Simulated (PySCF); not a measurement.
**Question.** Give a GFN2-xTB geometry of `C=C[C@H]1CCC[NH2+]1`. (Charge +1.)

**Answer.** 
```xyz
19
C6H12N angstrom
C      2.6171   -0.1607   -0.5447
C      1.7479    0.7314   -0.1083
C      0.3693    0.4691    0.4207
C     -0.7377    1.1694   -0.3991
C     -1.8128    0.1007   -0.6541
C     -1.4939   -0.9974    0.3518
N     -0.0125   -0.9786    0.3754
H      3.5788    0.1499   -0.9113
H      2.4530   -1.2269   -0.5578
H      1.9989    1.7819   -0.1136
H      0.3175    0.7907    1.4661
H     -1.1406    2.0124    0.1572
H     -0.3421    1.5533   -1.3376
H     -2.8175    0.4912   -0.5189
H     -1.7388   -0.2849   -1.6708
H     -1.8757   -1.9766    0.0660
H     -1.8647   -0.7430    1.3460
H      0.3948   -1.5114    1.1483
H      0.3492   -1.3611   -0.5075
```

Orientation and origin are arbitrary. Atoms count from 1 in this order. The 5-membered ring C3–C4–C5–C6–N7 has internal angles of 102.2° to 105.9°; it is puckered, 0.18 Å rms from its mean plane, widest ring torsion 44°. Of the pairs four or more bonds apart, H9···H19 is among the closest relative to their van der Waals radii: 2.11 Å, 88 % of the sum of Bondi's values. C1 (terminal =CH2 carbon) is planar (angles 124.9°, 120.4° and 114.7°, sum 360.0°, 0.01 Å off the plane of its three neighbours). C2 (alkene CH carbon) is planar (angles 127.1°, 120.2° and 112.7°, sum 360.0°, 0.00 Å off the plane of its three neighbours).

Bonds between heavy atoms (Å): C1=C2 1.320, C2–C3 1.500, C3–C4 1.545, C4–C5 1.537, C5–C6 1.523, C6–N7 1.482, C3–N7 1.498.

The geometry is computed with GFN2-xTB (gas phase).

Point group: C1 (no symmetry element, even within 0.4 Å). Whether it is a minimum is left open (no frequencies). Torsions: C1–C2–C3–C4 -120°, C2–C3–C4–C5 133°, C3–C4–C5–C6 16°, C4–C5–C6–N7 -36°, C5–C6–N7–C3 44°.

One conformer stands for the species.

Run time: the PBE0/pcSseg-1 NMR shielding run behind this (19 atoms in its input) took 72 s of wall time on one thread (processor not recorded).
